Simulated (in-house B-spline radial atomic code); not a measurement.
Whole-atom quantities along the 63-electron series, configuration [Kr] 4d10 4f14 5s2 5p1. Breit and QED terms are first order and not part of the total energy; the density at the nucleus is averaged over the nuclear charge. Computed with an all-electron radial atomic-structure program (B-spline basis): Dirac-Hartree-Fock, average of the configuration, finite nuclei.

```tsv
ion	Z	E/Z² (Eh)	Σ<r²> (bohr²)	n(0)/Z³ (bohr⁻³)	Lamb diamagnetic shielding (ppm)	repulsion over attraction	Breit energy (eV)	self-energy (eV)	vacuum polarisation (eV)	Dirac less non-relativistic energy (Eh)
Ir14+	77	-2.9993	12.352	3.637	10140.3	0.13523	525.93	444.64	-83.698	-1039.62
Pt15+	78	-3.0177	11.662	3.7858	10340.1	0.13381	550.21	467.72	-89.33	-1102.72
Au16+	79	-3.0361	11.035	3.9466	10542.2	0.13239	575.32	491.82	-95.318	-1168.96
Hg17+	80	-3.0543	10.462	4.1109	10746.5	0.13097	601.27	516.99	-101.67	-1238.44
Tl18+	81	-3.0725	9.9359	4.2895	10953.2	0.12955	628.11	543.28	-108.43	-1311.34
Pb19+	82	-3.0907	9.4517	4.4733	11162.4	0.12813	655.84	570.72	-115.6	-1387.74
Bi20+	83	-3.1088	9.0044	4.6692	11374.1	0.12672	684.49	599.38	-123.23	-1467.84
Po21+	84	-3.1268	8.59	4.8674	11588.6	0.12531	714.08	629.3	-131.32	-1551.72
At22+	85	-3.1449	8.2049	5.1044	11806	0.1239	744.66	660.53	-139.97	-1639.74
Rn23+	86	-3.1629	7.8464	5.2758	12025.9	0.1225	776.19	693.1	-149	-1731.49
Fr24+	87	-3.1809	7.5116	5.5249	12249.3	0.1211	808.78	727.12	-158.75	-1827.91
Ra25+	88	-3.199	7.1985	5.7774	12475.9	0.11971	842.41	762.67	-169.09	-1928.78
Ac26+	89	-3.217	6.905	6.0877	12706.3	0.11833	877.15	799.81	-180.2	-2034.6
Th27+	90	-3.2351	6.6295	6.3204	12939.4	0.11695	912.95	838.59	-191.77	-2144.75
Pa28+	91	-3.2532	6.3703	6.6902	13177.3	0.11558	949.97	879.15	-204.42	-2260.73
U29+	92	-3.2713	6.1262	6.9219	13417.6	0.11422	988.05	921.51	-217.44	-2381.03
Np30+	93	-3.2895	5.8959	7.3582	13663.9	0.11285	1027.49	965.91	-231.86	-2508.07
Pu31+	94	-3.3077	5.6783	7.6217	13912.4	0.11151	1068.03	1012.31	-246.62	-2639.59
Am32+	95	-3.3261	5.4725	8.0115	14166.5	0.11016	1109.93	1060.89	-262.68	-2777.82
Cm33+	96	-3.3446	5.2776	8.5165	14426.4	0.10882	1153.24	1111.71	-280.12	-2922.98
Bk34+	97	-3.3631	5.0927	8.9751	14690.4	0.10748	1197.87	1164.81	-298.47	-3074.18
Cf35+	98	-3.3817	4.9173	9.4346	14959.3	0.10615	1243.88	1220.27	-317.95	-3232.03
Es36+	99	-3.4005	4.7505	9.9472	15234	0.10483	1291.39	1278.24	-338.84	-3397.17
Fm37+	100	-3.4194	4.5919	10.46	15514.1	0.10351	1340.38	1338.87	-361.01	-3569.52
```

(1) With what power of Z does the column «vacuum polarisation (eV)» change over this range?

Results:

(1) A fit of the logarithm of its size against log Z from Z = 77 to 100 has slope 5.58.

Run times: 48 timed runs behind this needed 0.06 to 1.7 s of wall time each (median 0.33 s), on one thread (processor not recorded).
